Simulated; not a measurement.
A set of 12 reactions (ligand exchange), with CCSD(T)/CBS values in kJ/mol:

```csv
reaction,ΔE
`C/C(Cl)=[CH]\[AlH2]` + `OC=S` → `[AlH2][O]C=S` + `C=C(C)Cl`,-122.8
`CC1([SiH3])C[SiH2]1` + `CC(C)=N` → `CC(C)=N[SiH3]` + `CC1C[SiH2]1`,-15.6
`CO[SiH](O)O` + `N[SiH](O)Cl` → `O[SiH](O)N[SiH](O)Cl` + CH₃OH,33.6
`O=C1C[SiH]1[SiH3]` + `N=[C]1[CH2][GeH2]1` → `[SiH3]/N=[C]1/[CH2][GeH2]1` + `O=C1C[SiH2]1`,-38.0
`C=C=N[SiH2]Cl` + `N[SiH2]N` → `N[SiH2]N[SiH2]Cl` + `C=C=N`,-4.1
`[OH][Al]([F])[F]` + `C[SeH]` → `C[Se][Al]([F])[F]` + H₂O,15.8
`C[O][AlH][F]` + `FCS` → `FC[S][AlH][F]` + CH₃OH,9.8
`[InH2][I]` + `O[SiH3]` → `[SiH3][O][InH2]` + HI,95.5
`[SiH3][O][InH2]` + `CC(=N)Cl` → `C/C(Cl)=N\[SiH3]` + `[OH][InH2]`,76.6
`N[SiH](O)[SiH2]F` + `N[SiH2]S` → `N[SiH2]S[SiH](N)O` + `F[SiH3]`,-111.8
`N[CH2][SnH3]` + `OCS` → `SC[O][SnH3]` + CH₃NH₂,-66.9
`O[SiH2][SiH2]Br` + `O=CO` → `O=CO[SiH2][SiH2]O` + HBr,5.6
```

Isolated molecules relaxed with PBE0-D4/def2-TZVP; ΔE leaves out vibrations. CBS: MP2 limit from def2 TZ/QZ plus the TZ coupled-cluster correction, frozen cores. This one scheme is used for every species. Double bonds are as drawn, so ΔE can hold a change between cis and trans. DFT in def2-TZVPP. B3LYP here is the variant with VWN-RPA as its local correlation; programs differ in this. def2 core potentials past Kr. For Br, Ge, I, In, Se, Sn outer-core shells are correlated without core-valence functions, which leaves a few kJ/mol of doubt a bond. Scalar relativity is left out up to krypton. One conformer a species, not always the lowest. Close contacts that the SMILES don't draw, and that count in the energies: Al···F 1.96 Å in `FC[S][AlH][F]`.

Task: Give the mean, mean absolute and largest difference (level minus CCSD(T)/CBS, kJ/mol) for: PBE-D4, r2SCAN-D4, B3LYP-D4, ωB97X-V, B2PLYP, PBE0, B3LYP, HF/def2-TZVPP, MP2/def2-TZVPP, CCSD/def2-TZVPP, CCSD(T)/def2-TZVPP, MP2/def2-QZVPP, HF/CBS(def2), CCSD/CBS(def2). (Estimate.)

Result: the program gave:
```json
{"level": "PBE-D4", "mean": "2.2", "mean absolute": "6.6", "largest": "16.4"}
{"level": "r2SCAN-D4", "mean": "0.4", "mean absolute": "3.0", "largest": "6.6"}
{"level": "B3LYP-D4", "mean": "-0.2", "mean absolute": "4.3", "largest": "13.7"}
{"level": "ωB97X-V", "mean": "1.0", "mean absolute": "2.6", "largest": "6.1"}
{"level": "B2PLYP", "mean": "1.3", "mean absolute": "4.9", "largest": "12.5"}
{"level": "PBE0", "mean": "4.6", "mean absolute": "6.6", "largest": "12.5"}
{"level": "B3LYP", "mean": "3.4", "mean absolute": "6.8", "largest": "18.0"}
{"level": "HF/def2-TZVPP", "mean": "4.0", "mean absolute": "12.2", "largest": "19.2"}
{"level": "MP2/def2-TZVPP", "mean": "-0.5", "mean absolute": "3.3", "largest": "-12.8"}
{"level": "CCSD/def2-TZVPP", "mean": "1.6", "mean absolute": "4.1", "largest": "9.5"}
{"level": "CCSD(T)/def2-TZVPP", "mean": "0.3", "mean absolute": "2.7", "largest": "-6.9"}
{"level": "MP2/def2-QZVPP", "mean": "-0.8", "mean absolute": "3.4", "largest": "-12.6"}
{"level": "HF/CBS(def2)", "mean": "3.5", "mean absolute": "12.7", "largest": "-19.9"}
{"level": "CCSD/CBS(def2)", "mean": "1.2", "mean absolute": "2.3", "largest": "-3.9"}
```

The largest T1 diagnostic in the set is 0.018, for `[AlH2][O]C=S` (customary mark 0.02).

CCSD(T)/CBS is a level of theory with its own doubt, and the functionals carry their triple-zeta basis error, so these figures describe this set and don't rank the functionals.

Wall times of runs on species here (2 to 15 atoms): PBE-D4/def2-TZVPP single point (46 runs), 0.25 to 39 s each on 2 to 4 threads, plus one NVIDIA H100 GPU for 3 of the runs; B3LYP-D4/def2-TZVPP single point (46 runs), 0.25 to 57 s each on 2 to 4 threads, plus one NVIDIA H100 GPU for 3 of the runs; wB97X-V/def2-TZVPP single point (46 runs), 0.5 to 18 s each on 2 to 4 threads, plus one NVIDIA H100 GPU for 3 of the runs; CCSD(T)/def2-QZVPP single point (10 runs), 1.4 s to 8 min each on 2 to 4 threads, plus one NVIDIA H100 GPU for 2 of the runs; PBE0-D4/def2-TZVP relaxation (46 runs), 0.8 s to 3 min each on 2 to 4 threads, plus one NVIDIA H100 GPU for 3 of the runs; PBE0-D4/def2-TZVP vibrational analysis (35 runs), 0.8 s to 4.8 min each on 2 to 4 threads. They ran on various AMD EPYC, Arm Neoverse and Intel Xeon processors (where recorded). Some hosts and some GPUs were shared, and the program was a development build.
